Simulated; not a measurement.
Isoelectronic series with 75 electrons, all held in the configuration [Xe] 4f14 5d5 6s2, which need not be the ground one along the series. Calculated with a radial shooting solver on a logarithmic mesh with Libxc functionals: scalar-relativistic Kohn-Sham, PBE, spin-polarised, spherical densities, finite nucleus; open shells are filled with parallel spins first (spin-orbit coupling, left out, can overturn this in heavy ions); Fermi nuclear charge, rms radius of each element as measured or else 0.836 A^(1/3) + 0.57 fm. Total energies (hartree) and mean radii <r> (bohr) (* marks an orbital that is empty in some or all of the ions):

| ion | E (hartree) | 5d down* | 6s down | 5d up | 6s up |
|---|---|---|---|---|---|
| Re | -16689.5699 | 2.043 | 3.259 | 1.897 | 2.993 |
| Hg5+ | -19610.3632 | 1.267 | 1.987 | 1.257 | 1.945 |
| At10+ | -22828.9030 | 1.009 | 1.539 | 1.005 | 1.521 |
| Th15+ | -26360.1173 | 0.8525 | 1.277 | 0.8506 | 1.266 |
| Am20+ | -30224.5551 | 0.7435 | 1.096 | 0.7424 | 1.089 |
| Fm25+ | -34447.9447 | 0.6614 | 0.9611 | 0.6607 | 0.9559 |
| Db30+ | -39060.0071 | 0.5967 | 0.8549 | 0.5962 | 0.8510 |
| Ds35+ | -44100.3184 | 0.5442 | 0.7681 | 0.5438 | 0.7651 |
| Mc40+ | -49620.8538 | 0.5004 | 0.6952 | 0.5001 | 0.6927 |

5d down drops below 6s down between Re and Hg5+. 5d up drops below 6s up between Re and Hg5+.

Run times: 9 timed runs behind this took 0.28 to 0.32 s of wall time each (median 0.3 s), on one thread (processor not recorded).
